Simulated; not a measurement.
Ionisation ladder of lutetium, from Lu44+ to Lu65+. Each ion is in the ground configuration listed by NIST, and IE = E(next ion) - E(this ion). Method: scalar-relativistic Kohn-Sham, exchange-only LDA, spin-polarised, spherical densities, point nucleus; open shells are filled with parallel spins first (spin-orbit coupling, left out, can overturn this in heavy ions); computed with a radial shooting solver on a logarithmic mesh with Libxc functionals.

species	configuration	E (hartree)	IE, Delta-SCF (eV)	-e(HOMO) (eV)	HOMO	<r> HOMO (bohr)	IE, NIST (eV)	kind	error (eV)
Lu44+	[Ar] 3d9	-13181.3525	3728.4	3670.3	3d down	0.185	3706	theory	+22.4
Lu45+	[Ar] 3d8	-13044.3352	3848.9	3790.3	3d down	0.183	3828	theory	+20.9
Lu46+	[Ar] 3d7	-12902.8903	3970.3	3911.3	3d down	0.182	3960	theory	+10.3
Lu47+	[Ar] 3d6	-12756.9840	4092.4	4033.1	3d down	0.181	4086	theory	+6.4
Lu48+	[Ar] 3d5	-12606.5898	4250.9	4189.3	3d up	0.179	4211	theory	+39.9
Lu49+	[Ar] 3d4	-12450.3729	4378.4	4316.3	3d up	0.177	4403	theory	-24.6
Lu50+	[Ar] 3d3	-12289.4705	4506.9	4444.3	3d up	0.176	4532	theory	-25.1
Lu51+	[Ar] 3d2	-12123.8451	4636.3	4573.3	3d up	0.175	4673	theory	-36.7
Lu52+	[Ar] 3d1	-11953.4644	4766.4	4703.1	3d up	0.173	4803	theory	-36.6
Lu53+	[Ar]	-11778.3035	5253.2	5198.5	3p	0.195	5168	theory	+85.2
Lu54+	[Ne] 3s2 3p5	-11585.2524	5367.7	5313.3	3p down	0.194	5282	theory	+85.7
Lu55+	[Ne] 3s2 3p4	-11387.9923	5480.6	5427.1	3p down	0.193	5408	theory	+72.6
Lu56+	[Ne] 3s2 3p3	-11186.5853	5628.8	5572.2	3p up	0.192	5525	theory	+103.8
Lu57+	[Ne] 3s2 3p2	-10979.7319	5746.2	5689.9	3p up	0.191	5937	theory	-190.8
Lu58+	[Ne] 3s2 3p1	-10768.5635	5861.9	5806.6	3p up	0.190	6070	theory	-208.1
Lu59+	[Ne] 3s2	-10553.1426	6339.7	6290.7	3s	0.193	6326	theory	+13.7
Lu60+	[Ne] 3s1	-10320.1647	6466.4	6416.8	3s up	0.193	6452	theory	+14.4
Lu61+	[Ne]	-10082.5296	14571.3	14420.2	2p	0.0715	14228	theory	+343.3
Lu62+	[He] 2s2 2p5	-9547.0454	14884.3	14734.3	2p down	0.0710	14542	theory	+342.3
Lu63+	[He] 2s2 2p4	-9000.0577	15191.3	15045.0	2p down	0.0706	14890	theory	+301.3
Lu64+	[He] 2s2 2p3	-8441.7894	15609.9	15452.8	2p up	0.0700	15211	theory	+398.9
Lu65+	[He] 2s2 2p2	-7868.1352	15932.7	15776.6	2p up	0.0696	16730	theory	-797.3

Reference values: NIST Atomic Spectra Database (exp. = measured, semi-emp. = semi-empirical, theory = theoretical value adopted there). The ionisation energy per charge of the ion left behind rises most, in proportion, at Lu61+ ([Ne]), from 106.01 to 235.02 eV. Open shells are spherical and high-spin; term and fine-structure splittings are not resolved. Spin-orbit splitting is averaged out at the scalar-relativistic level.

Run times: 23 timed runs behind this took 0.06 to 0.16 s of wall time each (median 0.13 s), on one thread (processor not recorded).
